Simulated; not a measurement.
Computed with an electronic-structure code on PBE0-D4/def2-TZVP structures; ΔE is electronic, products minus reactants. CCSD(T)/CBS is the MP2 limit (def2-TZVPP, def2-QZVPP) plus CCSD(T) − MP2 in def2-TZVPP, frozen cores. This one scheme is used for every species. Functionals use def2-TZVPP. HSE06 is defined as in plane-wave codes. Each species was taken in one conformer, which may not be the lowest.

Consider the cleavage of the Si–B bond: `B[SiH2]BO` + CH₃OH → `B[SiH2]OC` + `BO`.

```tsv
level	ΔE (eV)
r2SCAN-D4	-0.97
ωB97X-V	-1.07
HSE06	-0.89
RPA@PBE/def2-TZVPP	-1.07
CCSD(T)/def2-SVP	-0.98
CCSD/def2-TZVPP	-1.10
SCS-MP2/def2-QZVPP	-1.19
CCSD/CBS(def2)	-1.10
```

Q: What does CCSD(T)/CBS give? (Estimate.)

A: Computed: -1.06 eV. The listed levels differ from it by 0.09, -0.01, 0.17, -0.01, 0.08, -0.04, -0.13, -0.04 eV.

Largest T1 diagnostic among the species: 0.016.

From r2SCAN to r2SCAN0 (25 % exact exchange), in def2-TZVPP and without D4, ΔE moves by −0.05 eV. In def2-TZVPP, CCSD(T) changes the Hartree–Fock value by +0.28 eV (the triples alone add +0.04 eV) and MP2 changes it by +0.19 eV. Leaving LDA and LC-ωPBE aside and taking each functional with its dispersion term where it has one, the values, not all of them listed here, spread over 0.39 eV, from BHLYP-D4 to PBE-D4.

CCSD(T)/CBS has its own doubt, a few kJ/mol and more with outer-core shells, so smaller differences from it don't rank the levels.

Wall-clock times of runs on species here (5 to 11 atoms): CCSD(T)/def2-SVP single point (4 runs), 0.3 to 3.3 s each; LC-wPBE/def2-TZVPP single point (2 runs), 2.2 to 2.9 s each; PBE0-D4/def2-TZVP relaxation (4 runs), 3.9 to 39 s each; CCSD(T)/def2-QZVPP single point (2 runs), 37 to 87 s each. They ran on 2 threads of Arm Neoverse V2 or Intel Xeon Platinum 8488C (where recorded). Some hosts were shared with other jobs. The program was a development build.
